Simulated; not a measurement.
Reactions of H₉NOSi₃ (`O[SiH]([SiH3])N[SiH3]`).

Gas-phase electronic energies from the program, PBE0-D4/def2-TZVP geometries. CBS: MP2 limit from def2 TZ/QZ plus the TZ coupled-cluster correction, frozen cores. This one scheme is used for every species. DFT in def2-TZVPP. For Ga, Ge outer-core shells are correlated without core-valence functions, which leaves a few kJ/mol of doubt a bond. Scalar relativity is left out up to krypton. One conformer a species, not always the lowest.

```csv
reaction,CCSD(T)/CBS(def2) (kcal/mol)
`O[SiH]([SiH3])N[SiH3]` + `BC` → `CB[SiH3]` + `O[SiH2]N[SiH3]`,2.3
`O[SiH]([SiH3])N[SiH3]` + `C[SiH](N)O` → `C[SiH](N)O[SiH3]` + `O[SiH2]N[SiH3]`,-27.3
`O[SiH]([SiH3])N[SiH3]` + NH₃ → `N[SiH3]` + `O[SiH2]N[SiH3]`,-11.6
`O[SiH]([SiH3])N[SiH3]` + `[OH][GeH2][SH]` → `[SiH3][O][GeH2][SH]` + `O[SiH2]N[SiH3]`,?
`O[SiH]([SiH3])N[SiH3]` + `N[SiH2]O[SiH3]` → `[SiH3]N[SiH2]O[SiH3]` + `O[SiH2]N[SiH3]`,-15.3
`O[SiH]([SiH3])N[SiH3]` + H₂O → `O[SiH](O)[SiH3]` + `N[SiH3]`,-6.9
`O[SiH]([SiH3])N[SiH3]` + GeH₄ → `O[SiH]([SiH3])[GeH3]` + `N[SiH3]`,14.5
`O[SiH]([SiH3])N[SiH3]` + `BN` → `BN[SiH3]` + `O[SiH2]N[SiH3]`,?
`O[SiH]([SiH3])N[SiH3]` + H–F → `O[SiH](F)[SiH3]` + `N[SiH3]`,-17.1
`O[SiH]([SiH3])N[SiH3]` + `C#[C][GaH2]` → `O[SiH]([SiH3])[GaH2]` + `C#CN[SiH3]`,?
```

Question: Fill in the missing values. (An estimate is asked.)

Answer: The calculation gave: `O[SiH]([SiH3])N[SiH3]` + `[OH][GeH2][SH]` → `[SiH3][O][GeH2][SH]` + `O[SiH2]N[SiH3]`: -26.0 kcal/mol; `O[SiH]([SiH3])N[SiH3]` + `BN` → `BN[SiH3]` + `O[SiH2]N[SiH3]`: -11.0 kcal/mol; `O[SiH]([SiH3])N[SiH3]` + `C#[C][GaH2]` → `O[SiH]([SiH3])[GaH2]` + `C#CN[SiH3]`: +38.8 kcal/mol.

Largest T1 diagnostic: 0.014, for `C#[C][GaH2]`.

Wall-clock times of runs on species here (2 to 14 atoms): PBE0-D4/def2-TZVPP single point (23 runs), 0.15 to 5.5 s each on 2 to 4 threads, plus one NVIDIA H100 GPU for 3 of the runs; PBE0-D4/def2-TZVP vibrational analysis (17 runs), 0.8 s to 5 min each on 2 to 4 threads, plus one NVIDIA H100 GPU for one of the runs. They ran on various AMD EPYC and Arm Neoverse processors (where recorded). Some hosts and some GPUs were shared, and the program was a development build.
